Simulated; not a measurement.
Start from `B/C=C/CO` and change one atom or group to get `B/C=C/B`.

PBE0-D4/def2-TZVP geometries, multiplicity 1. Each molecule was computed in one conformer, which needn't be the lowest.

```tsv
property	`B/C=C/CO`
HOMO–LUMO gap (B3LYP/def2-TZVPP) / eV	5.57
size of the dipole moment (ωB97M-V/def2-TZVPP) / D	1.03
size of the dipole moment (B3LYP/def2-TZVPP) / D	1.08
LUMO energy (PBE0/def2-TZVPP) / eV	-2.11
LUMO energy (B3LYP/def2-TZVPP) / eV	-2.31
HOMO–LUMO gap (PBE0/def2-TZVPP) / eV	6.00
```

(1) What does the change do to each property? (An estimate is asked.)

Answers

(1) Computed: 
```tsv
property	`B/C=C/B`	shift
HOMO–LUMO gap (B3LYP/def2-TZVPP) / eV	5.07	-0.50
size of the dipole moment (ωB97M-V/def2-TZVPP) / D	0.12	-0.91
size of the dipole moment (B3LYP/def2-TZVPP) / D	0.13	-0.95
LUMO energy (PBE0/def2-TZVPP) / eV	-3.10	-0.99
LUMO energy (B3LYP/def2-TZVPP) / eV	-3.28	-0.97
HOMO–LUMO gap (PBE0/def2-TZVPP) / eV	5.48	-0.52
```

With PBE0 the HOMO falls by 0.46 eV and the LUMO falls by 0.99 eV, so the gap narrows by about 0.53 eV. PBE moves the HOMO by -0.86 eV and ωB97M-V by -0.37 eV. The zero-point energy changes by -60.9 kJ/mol with -6 modes. Dipoles are sizes alone; their direction can turn.

B3LYP here is the variant with VWN-RPA as its local correlation; programs differ in this.

Wall times of runs on species here (10 to 12 atoms): PBE0-D4/def2-TZVPP single point (2 runs), 2 to 2.6 s each; B97M-V/def2-TZVPP single point (2 runs), 7 to 9.5 s each; PBE0-D4/def2-TZVP relaxation (2 runs), 31 to 61 s each; PBE0-D4/def2-TZVP vibrational analysis (2 runs), 1.9 to 2 min each. They ran on 2 to 4 threads of Arm Neoverse V1 (where recorded). Some hosts were shared, so the times are rough. The program was a development build.
